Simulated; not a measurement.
Species: the copper ion Cu17+. Configuration: [He] 2s1 2p6 3s2 3d1 (not the ground configuration).

All-electron calculation, Dirac Kohn-Sham, LDA (Slater exchange, Perdew-Wang correlation), spin-unpolarised, spherical densities, point nucleus; open shells fill j = l - 1/2 first. Program: a radial shooting solver on a logarithmic mesh with Libxc functionals.

Energy parts (eV):
part                      energy
total                 -39710.701
kinetic                40438.115
electron-nucleus      -86992.690
Hartree                 8031.912
exchange-correlation   -1188.038

Orbitals (lengths in bohr, moments of r in powers of bohr; r(90%) holds 90 % of the orbital's charge):
\begin{tabular}{lrrrrrrr}
orbital & occ. & eigenvalue (eV) & <1/r> & <r^2> & <r^4> & r(90%) & small-component weight \\ \hline
1s1/2 & 2 & -9547.045 & 29.14 & 0.003657 & 0.00003435 & 0.0931 & 1.09e-02 \\
2s1/2 & 1 & -1713.882 & 6.495 & 0.06239 & 0.006647 & 0.355 & 2.16e-03 \\
2p1/2 & 2 & -1594.835 & 6.449 & 0.04828 & 0.004615 & 0.324 & 2.14e-03 \\
2p3/2 & 4 & -1573.243 & 6.307 & 0.04966 & 0.004853 & 0.328 & 2.11e-03 \\
3s1/2 & 2 & -625.3786 & 2.518 & 0.3843 & 0.2163 & 0.844 & 7.35e-04 \\
3d3/2 & 1 & -525.0423 & 2.309 & 0.3050 & 0.1553 & 0.785 & 6.36e-04 \\
3d5/2 & 0 & -524.0721 & 2.300 & 0.3066 & 0.1567 & 0.787 & 6.34e-04 \\
\end{tabular}

The highest occupied level is 3d3/2 at -525.04 eV. Summed over all electrons, <r^2> = 1.439 bohr^2, which gives a Langevin (diamagnetic) susceptibility term of -1.14 x 10^-6 cm^3/mol.

Run time: the calculation behind this took 0.08 s of wall time on one thread of Arm Neoverse N1. The host was shared, so the time is rough.
